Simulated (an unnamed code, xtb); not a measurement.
PBE-D3(BJ) against CCSD(T) for [SiHF]+, multiplicity 2. Each level is taken at its own relaxed geometries (xtb for GFN1-xTB; the unnamed code for the rest; where no basis is named, def2-TZVP; correlated levels with the program's default frozen cores; DFT functionals carry a dispersion term only where D3 is named; B3LYP without a tag has the VWN-RPA local term).

The structure compared is the lowest at CCSD(T) among those that both levels reach and that pass the checks made (modes over 15 cm⁻¹, clear bonding, no singlet with degenerate open orbitals and, where defined, T1 under 0.022 for singlets or 0.03 for open shells and <S²> within 0.1 of the pure value). Its geometry at CCSD(T):

```xyz
3

Si    -0.0642    -0.0810     0.5387
H     -0.7549    -0.9528    -0.4834
F      0.8193     1.0338    -0.0552
```
Charge +1, spin multiplicity 2.

| quantity | GFN1-xTB | BLYP/6-31G* | B3LYP/6-31G* | HF | PBE-D3(BJ) | MP2 | CCSD(T) |
|---|---|---|---|---|---|---|---|
| mean F–Si bond (Å) | 1.558 | 1.580 | 1.563 | 1.515 | [?] | 1.543 | 1.541 |
| mean Si–H bond (Å) | 1.512 | 1.542 | 1.523 | 1.485 | [?] | 1.495 | 1.510 |
| highest mode (cm⁻¹) | 1784 | 1860 | 1975 | 2163 | [?] | 2124 | 1993 |
| harmonic zero-point energy (kcal/mol) | 4.48 | 4.96 | 5.24 | 5.77 | [?] | 5.53 | 5.30 |

Task: Estimate the withheld PBE-D3(BJ) values from the levels shown.

Result: 
- mean F–Si bond (Å), PBE-D3(BJ): 1.560
- mean Si–H bond (Å), PBE-D3(BJ): 1.537
- highest mode (cm⁻¹), PBE-D3(BJ): 1863
- harmonic zero-point energy (kcal/mol), PBE-D3(BJ): 4.95

PBE-D3(BJ) − CCSD(T): mean F–Si bond (Å) +0.019; mean Si–H bond (Å) +0.026; highest mode (cm⁻¹) -130; harmonic zero-point energy (kcal/mol) -0.35.

The ab initio and DFT runs are unrestricted. Only some starts were tried; other isomers or loose complexes may lie lower. Modes are matched by rank, not by symmetry. 

CCSD(T) is a level with limits of its own, so these are differences from it and not errors. Differences are taken before rounding.
Like structures have the same bonds, angles within 12° and torsions within 30°; open shells and d-metal species must also agree within 0.045 Å and 12 % in the top mode, and such a diatomic may not be both longer by over 0.015 Å and stiffer by over 3 % at one level, to screen out the grossest mismatches of electronic state.
GFN1-xTB: This xTB method has no spin polarisation; the multiplicity only sets the occupations.
Bonds are judged by distance (1.2 times the sum of covalent radii, 1.32 for bridging hydrogen, 1.5 where pieces are held stiffly; atoms across a flat four-ring of two O, N, S or halogen bridges, and doubly bridged s-block atoms, are not joined).
